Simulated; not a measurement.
Input and output for the cluster BC4.

```yaml
crystal:
  periodic: [false, false, false]
  atoms:
    - {symbol: B, position_ang: [-0.931223, -2.478167, 0.148581]}
    - {symbol: C, position_ang: [0.914001, 2.432865, -0.146035]}
    - {symbol: C, position_ang: [-0.446516, -1.188607, 0.071334]}
    - {symbol: C, position_ang: [0.460438, 1.225365, -0.073466]}
    - {symbol: C, position_ang: [0.003290, 0.008554, -0.000413]}
basis:
  gaussian: {orbitals: cc-pVDZ}
magnetization: {spin_polarized: true, initial_magnetization: 3}
hamiltonian: {xc: {name: wB97X-V}}
scf: {omitted_lower_state_checks: [starts]}
```

```sh
$ dft run in.yaml --threads 4 --pin off --events-out ev --progress --plain --max-ram 3916MiB
```

It prints (some lines left out):

```
Functional definition: wB97X-V
669 factors; integrals over basis functions are off by at most 8.2e-4 eV
199 factors; integrals over basis functions are off by at most 1.1e-5 eV
mean field evaluation 1: about -4807.8280 eV, gradient 1.9e1 eV
mean field evaluation 2: about -4808.9373 eV, gradient 1.7e1 eV
mean field evaluation 4: about -4811.1725 eV, gradient 2.7e0 eV
mean field evaluation 8: about -4811.4057 eV, gradient 1.8e-1 eV
mean field evaluation 16: about -4811.4072 eV, gradient 2.7e-3 eV
mean field evaluation 32: about -4811.5530 eV, gradient 2.6e-2 eV
a density is far from that of the atoms, so the factors are made again for it
715 factors; integrals over basis functions are off by at most 8.2e-4 eV
199 factors; integrals over basis functions are off by at most 1.1e-5 eV
mean field -4811.55301664 eV, -176.8213119738 hartree, gradient 3.7e-6 eV, S^2 3.761333; 0 other end points of the search recorded, 0 dependent functions left out
reference -4811.55301656 eV, -176.8213119710 hartree; 16, 13 occupied and 54, 57 virtual orbitals, 715 factors
Total energy: -4811.55301656 eV, -176.8213119710 hartree
Checks for a lower state left out: starts
```

Hardware: 4 threads of Intel Xeon Platinum 8259CL on a shared host. Wall time 30 s.
